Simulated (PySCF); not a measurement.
H₃BF₃N, charge -1, doublet, at the geometry of the source list (a state made from the parent by changing its charge; the spin is typed, not shown lowest) (in this run its highest filled SCF level lies above zero, so its values depend strongly on the basis, on diffuse functions most of all); HF/def2-SVP (PySCF).

Input for PySCF:
```python
from pyscf import gto, scf

mol = gto.M(
    atom='''
B    -0.104500    0.529800    0.669800
F     1.153000    0.886400    1.006100
F    -0.732100   -0.228200    1.593500
F    -0.854300    1.538300    0.177300
N     0.105400   -0.534300   -0.675500
H    -0.511300   -0.228500   -1.423200
H    -0.133000   -1.476200   -0.377300
H     1.076800   -0.487300   -0.970700
''',
    basis='def2-svp',
    charge=-1,
    spin=1,
    verbose=5,
)

mf = scf.UHF(mol)
mf.kernel()
```

Q: Write the output that PySCF gives for this input, abridged.

A: 
```
PySCF version 2.14.0

[INPUT] verbose = 5
[INPUT] max_memory = 4000
[INPUT] num. atoms = 8
[INPUT] num. electrons = 43
[INPUT] charge = -1
[INPUT] spin (= nelec alpha-beta = 2S) = 1
[INPUT] symmetry False subgroup None
[INPUT] Mole.unit = angstrom
[INPUT] Symbol           X                Y                Z      unit          X                Y                Z       unit  Magmom
[...]
[INPUT] ---------------- BASIS SET ----------------
[INPUT] l, kappa, [nprim/nctr], expnt,             c_1 c_2 ...
[INPUT] H
[...]
                                1.9622572         0.13796524
                                0.44453796        0.47831935
[...]
[INPUT] F
[...]
                                435.4193912       -0.039904258866
                                98.843328866      -0.17912768038
                                27.485198001      -0.46758090825
                                8.5405498171      -0.4465313102
[...]
                                4.9872339257      -0.23754317067
                                1.3491613954      -0.51287353587
[...]
[INPUT] B
[...]
                                126.26464843      -0.041565520771
                                28.620600763      -0.18299816983
                                7.879372271       -0.46540391866
                                2.4088857172      -0.44173884791
[...]
                                1.2499157866      -0.19895775769
                                0.3387167635      -0.50850202618
[...]
[INPUT] N
[...]
                                257.64812677      -0.040221581118
                                58.458245853      -0.1793114499
                                16.198367905      -0.46376317823
                                5.0052600809      -0.44171422662
[...]
                                2.9257372874      -0.21807045028
                                0.79927750754     -0.51294466049
[...]
nuclear repulsion = 191.968887723758
number of shells = 39
number of NR pGTOs = 141
number of NR cGTOs = 85
basis = def2-svp
ecp = {}

******** <class 'pyscf.scf.uhf.UHF'> ********
method = UHF
initial guess = minao
damping factor = 0
level_shift factor = 0
DIIS = <class 'pyscf.scf.diis.CDIIS'>
diis_start_cycle = 1
diis_space = 8
diis_damp = 0
SCF conv_tol = 1e-09
SCF conv_tol_grad = None
SCF max_cycles = 50
direct_scf = True
direct_scf_tol = 1e-13
number electrons alpha = 22  beta = 21
Set gradient conv threshold to 3.16228e-05
[...]
  -0.5563101   -0.55630197  -0.53004701  -0.48672977  -0.48671668
  -0.45070297  -0.45069926  -0.42081737  -0.42080973  -0.4070993
  -0.32359597   0.10980669   0.39543016   0.3954341    0.45767309
   0.52637647   0.52638293   0.57329627   0.6776703    0.8748519
   0.87489629   0.882405     0.99018307   0.99021064   1.02160488
   1.24528082   1.2452835    1.27036249   1.46311844   1.46313171
   1.53068352   1.56412444   1.56414105   1.68067178   1.72650183
   1.72651831   1.81871543   1.81872659   1.84006505   1.88371001
   1.88374242   1.90239402   2.00138781   2.03428832   2.08838587
   2.08839663   2.28708107   2.29578086   2.29581716   2.41016245
   2.41016929   2.52514064   2.66327511   2.66333468   2.89925521
   3.30634001   3.30636825   3.53647347   3.61829185   3.64605133
   3.6460587    3.65130624   3.65593446   3.65594453   3.70589545
   3.8351969    3.83522616   3.92332614   3.9233461    3.94117133
   4.25177185   4.25179492   4.44193367   4.44193887   4.45025991]
  beta  mo_energy =
[-26.06791877 -26.06790135 -26.06789144 -15.37010075  -7.52617892
  -1.40183112  -1.35296235  -1.35293384  -0.96979627  -0.60876494
  -0.555852    -0.55584361  -0.52381857  -0.48144693  -0.48143585
  -0.44895726  -0.44895323  -0.4193062   -0.41929888  -0.40695872
  -0.30924949   0.37627796   0.45628387   0.45628942   0.46564609
   0.53318265   0.53318913   0.58997685   0.68144541   0.87684403
   0.87689028   0.88394708   0.99724282   0.99727153   1.0563672
   1.25892202   1.25892456   1.29669928   1.46593323   1.4659461
   1.53497794   1.56470276   1.56471931   1.68301164   1.72849067
   1.72850656   1.81941626   1.81942741   1.84053637   1.88859933
   1.88863263   1.90421251   2.00368882   2.04083861   2.08923185
   2.08924263   2.28881113   2.29675711   2.29679341   2.41666316
   2.41667021   2.53024486   2.6711583    2.6712168    2.91970413
   3.31709045   3.31712013   3.54719309   3.618421     3.6463244
   3.64633188   3.65151176   3.65624114   3.65625136   3.70695939
   3.8402706    3.84030018   3.92607556   3.92609455   3.9415956
   4.25209845   4.25212155   4.4421909    4.44219609   4.45062306]
multiplicity <S^2> = 0.75378724  2S+1 = 2.0037837
E1 = -918.2842621658832  E2 = 347.3166005902937  Ecoul = 389.4764032265613  Exc = -42.15980263626756
Extra cycle  E= -378.998773851831  delta_E= -6.93e-11  |g|= 4.67e-06  |ddm|= 3.6e-05
converged SCF energy = -378.998773851831  <S^2> = 0.75378724  2S+1 = 2.0037837
```
